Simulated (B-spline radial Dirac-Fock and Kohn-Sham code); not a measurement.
# Magnetic form factor of the 5f shell of Fm⁺

System: the Fm⁺ ion, [Rn] 5f13 (an excited configuration).

Calculated with a radial finite-basis atomic code, using Dirac-Fock orbitals of the configuration average with a finite nucleus. ⟨j_K⟩ is the integral of the 5f radial density with the spherical Bessel function j_K(4πsr), s = sin θ/λ.

Hund's rules give S = 1/2, L = 3, J = 7/2 for 5f13, so g = 1.143, and the dipole approximation is F = ⟨j0⟩ + C₂⟨j2⟩ with C₂ = (2 − g)/g = 0.750.

```csv
s (Å⁻¹),⟨j0⟩,⟨j2⟩,⟨j4⟩,⟨j6⟩,F (dipole)
0,1.0000,0.0000,0.0000,0.0000,1.0000
0.08,0.9245,0.0294,0.0006,0.0000,0.9466
0.1,0.8858,0.0438,0.0013,0.0000,0.9187
0.12,0.8418,0.0598,0.0025,0.0001,0.8866
0.15,0.7685,0.0850,0.0052,0.0003,0.8322
0.18,0.6903,0.1100,0.0092,0.0008,0.7728
0.22,0.5845,0.1405,0.0163,0.0019,0.6899
0.27,0.4579,0.1712,0.0275,0.0042,0.5863
0.33,0.3237,0.1947,0.0428,0.0083,0.4698
0.4,0.1982,0.2043,0.0608,0.0148,0.3515
0.49,0.0861,0.1940,0.0808,0.0247,0.2316
0.6,0.0113,0.1601,0.0967,0.0375,0.1314
0.74,-0.0195,0.1064,0.1015,0.0514,0.0603
0.9,-0.0130,0.0533,0.0905,0.0610,0.0270
1.11,0.0095,0.0116,0.0632,0.0619,0.0182
1.36,0.0237,-0.0037,0.0314,0.0507,0.0209
```

Radial moments of the shell: ⟨r²⟩ = 1.703, ⟨r⁴⟩ = 7.811, ⟨r⁶⟩ = 91.14 in powers of bohr.
